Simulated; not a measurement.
`C[B](F)[GeH3]` + `O[SiH2][CH2][GaH2]` → `O[SiH]([GeH3])[CH2][GaH2]` + `CBF`  (formal exchange of groups at a Ge–B bond)

Computed with an electronic-structure code on PBE0-D4/def2-TZVP structures; ΔE is electronic, products minus reactants. CCSD(T)/CBS is the MP2 limit (def2-TZVPP, def2-QZVPP) plus CCSD(T) − MP2 in def2-TZVPP, frozen cores. This one scheme is used for every species. For Ga, Ge outer-core shells are correlated without core-valence functions, which leaves a few kJ/mol of doubt a bond. Scalar relativity is left out up to krypton. Each species was taken in one conformer, which may not be the lowest. Close contacts that the SMILES don't draw, and that count in the energies: Ga···O 2.24 Å in `O[SiH2][CH2][GaH2]`; Ga···O 2.24 Å in `O[SiH]([GeH3])[CH2][GaH2]`.

| species | CCSD(T)/CBS(def2) energy (Eh) |
| --- | --- |
| `C[B](F)[GeH3]` | -2242.41018 |
| `O[SiH2][CH2][GaH2]` | -2330.50549 |
| `O[SiH]([GeH3])[CH2][GaH2]` | -4407.82293 |
| `CBF` | -165.10297 |

Task: Work out ΔE.

Result: ΔE = (-4407.82293) + (-165.10297) − (-2242.41018) − (-2330.50549) = -0.01023 Eh = -26.9 kJ/mol.

Largest T1 diagnostic among the species: 0.013.

Leaving LDA and LC-ωPBE aside and taking each functional with its dispersion term where it has one, the values, not all of them listed here, spread over 5.4 kJ/mol, from BHLYP-D4 to B97M-V. The D4 term adds −4.8 kJ/mol with B3LYP and −3.0 kJ/mol with PBE0; it sums over pairs of atoms, weighted by their polarisabilities, and B3LYP, whose exchange is more repulsive, gets the larger term.

B3LYP here is the variant with VWN-RPA as its local correlation; programs differ in this.

Wall-clock times of runs on species here (7 to 14 atoms): PBE0-D4/def2-TZVPP single point (4 runs), 1.2 to 5.5 s each on 2 to 4 threads, plus one NVIDIA H100 GPU for one of the runs; PBE0-D4/def2-TZVP vibrational analysis (4 runs), 48 s to 2.7 min each on 2 to 4 threads, plus one NVIDIA H100 GPU for 2 of the runs. They ran on AMD EPYC 7R13 or AMD EPYC 9R45. The hosts and some GPUs were shared, and the program was a development build.
